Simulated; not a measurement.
Isolated molecules relaxed with PBE0-D4/def2-TZVP; ΔE leaves out vibrations. CCSD(T)/CBS adds triple-zeta CCSD(T) − MP2 to the extrapolated MP2 energy (def2 sets, frozen cores). DFT in def2-TZVPP. B3LYP here is the variant with VWN-RPA as its local correlation; programs differ in this. For Ge outer-core shells are correlated without core-valence functions, which leaves a few kJ/mol of doubt a bond. Scalar relativity is left out up to krypton. Each species was taken in one conformer, which may not be the lowest.

`CBO[SiH2][SiH3]` + `[CH3][GeH2][AlH][Cl]` → `[SiH3][SiH2]OBCl` + `[CH3][AlH][GeH2][CH3]`  (redistribution)

```tsv
level	ΔE (kcal/mol)	difference from CCSD(T)/CBS
PBE-D4	17.8	-1.7
PBE0-D4	18.9	-0.6
B3LYP-D4	19.5	0.0
ωB97M-V	19.1	-0.4
B2PLYP	19.0	-0.5
r2SCAN	18.9	-0.6
PBE0	18.5	-1.0
B3LYP	18.9	-0.6
HF/def2-TZVPP	21.8	2.3
MP2/def2-TZVPP	18.8	-0.7
SCS-MP2/def2-TZVPP	19.0	-0.5
CCSD/def2-TZVPP	19.3	-0.2
MP2/def2-QZVPP	19.3	-0.2
SCS-MP2/def2-QZVPP	19.5	0.0
HF/CBS(def2)	21.9	2.4
MP2/CBS(def2)	19.6	0.1
CCSD(T)/CBS	19.5	0
```

Largest T1 diagnostic among the species: 0.013.

From PBE to PBE0 (25 % exact exchange), in def2-TZVPP and without D4, ΔE moves by +1.2 kcal/mol. In def2-TZVPP, CCSD(T) changes the Hartree–Fock value by −3.1 kcal/mol (the triples alone add −0.6 kcal/mol) and MP2 changes it by −3.1 kcal/mol.

CCSD(T)/CBS has its own doubt, a few kJ/mol and more with outer-core shells, so smaller differences from it don't rank the levels.

Wall times of runs on species here (10 to 14 atoms): PBE-D4/def2-TZVPP single point (4 runs), 2.3 to 3.7 s each; B97M-V/def2-TZVPP single point, 14 s; PBE0-D4/def2-TZVP relaxation (4 runs), 23 s to 3.9 min each; PBE0-D4/def2-TZVP vibrational analysis, 4.1 min. They ran on 4 threads of various Arm Neoverse and Intel Xeon processors. The hosts were shared, so the times are rough. The program was a development build.
